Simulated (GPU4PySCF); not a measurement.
Cr(Bz)2 (C12H12Cr), SMILES [Cr].c1ccccc1.c1ccccc1 (of its parts, which are bonded in the computed structure), neutral, multiplicity 1.

Geometry optimised at r2SCAN-D4/def2-TZVP. The multiplicity is an assumed one; no other spin state was optimised. The isomer is the one that the SMILES or the coordinates give; other isomers of the formula were not compared.

Two levels are set side by side: PBE/def2-TZVPD (GPU4PySCF) and CAM-B3LYP/def2-TZVPD (GPU4PySCF). Same geometry, gas phase. Differences are taken from unrounded values.

| quantity | CAM-B3LYP |
|---|---|
| orbital gap (eV) | 6.82 |
| highest occupied level (eV) | -6.05 |
| lowest empty level (eV) | 0.77 |
| mean polarisability (bohr³) | 152.3 |

### Question
What does PBE give, and how far is it from CAM-B3LYP? (Estimate from the structure and the level; the computed values follow.)

### Answer

```csv
quantity,PBE,PBE minus CAM-B3LYP
orbital gap (eV),2.01,-4.81
highest occupied level (eV),-3.04,3.01
lowest empty level (eV),-1.03,-1.80
mean polarisability (bohr³),166.2,13.9
```

PBE's occupied levels lie high since its potential decays too fast outside the molecule; exact exchange lowers them and widens the gap. PBE's more diffuse valence density responds more strongly to a field. Differences between two approximate levels are no errors against the true value.
